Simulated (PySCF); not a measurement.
C6H13NP (charge -1).
Geometry (GFN2-xTB, Å), atoms numbered from 1 in this order:
```xyz
21
C6H13NP angstrom
C      2.910   -0.093   -0.362
C      2.530   -0.787    0.723
P      0.934   -1.057    1.420
N     -0.032   -0.115    0.280
C     -0.743    1.017    0.812
C     -0.679    2.226   -0.129
C     -0.713   -0.870   -0.738
C     -1.935   -1.671   -0.265
H      3.948   -0.032   -0.667
H      2.192    0.433   -0.968
H      3.289   -1.308    1.309
H     -1.803    0.798    1.034
H     -0.255    1.280    1.755
H      0.359    2.441   -0.367
H     -1.211    2.024   -1.058
H     -1.129    3.098    0.345
H      0.023   -1.572   -1.141
H     -1.017   -0.192   -1.551
H     -2.727   -1.007    0.080
H     -1.626   -2.307    0.562
H     -2.324   -2.288   -1.075
```

Mayer bond orders were computed from the PBE0/pcSseg-1 density (PySCF). Geometry: GFN2-xTB, one conformer, isolated ion. The pcSseg-1 basis has no diffuse functions, a weakness for an anion. The HOMO energy is positive at this level (+0.75 eV), so the outermost electrons may be held by the finite basis alone.

Problem. The orders 0.86, 0.99, 1.16, 1.75 belong to the bonds C1–C2, C2–P3, P3–N4, N4–C7, in another order. Match them.

Solution. P3–N4 0.86; N4–C7 0.99; C2–P3 1.16; C1–C2 1.75.

Problem. Set the orders of all bonds between heavy atoms beside their lengths and the difference of the Hirshfeld charges at their ends.

Solution. 
```json
{"bond": "C1–C2", "Mayer order": "1.751", "length (Å)": "1.343", "q(first) − q(second) (e)": "-0.075"}
{"bond": "C2–P3", "Mayer order": "1.156", "length (Å)": "1.763", "q(first) − q(second) (e)": "+0.090"}
{"bond": "C5–C6", "Mayer order": "1.037", "length (Å)": "1.533", "q(first) − q(second) (e)": "+0.098"}
{"bond": "C7–C8", "Mayer order": "1.033", "length (Å)": "1.535", "q(first) − q(second) (e)": "+0.105"}
{"bond": "N4–C7", "Mayer order": "0.990", "length (Å)": "1.439", "q(first) − q(second) (e)": "-0.093"}
{"bond": "N4–C5", "Mayer order": "0.988", "length (Å)": "1.439", "q(first) − q(second) (e)": "-0.092"}
{"bond": "P3–N4", "Mayer order": "0.863", "length (Å)": "1.766", "q(first) − q(second) (e)": "-0.121"}
```

For a closed shell the Mayer order of atoms A and B is Σ (PS)μν (PS)νμ over the basis functions μ on A and ν on B, with P the density and S the overlap matrix.

These values come from a run that also computed NMR shieldings. Time: 33 s; peak memory 1.0 GiB. Hardware: one thread, Arm Neoverse V2 (aarch64), on a shared host.
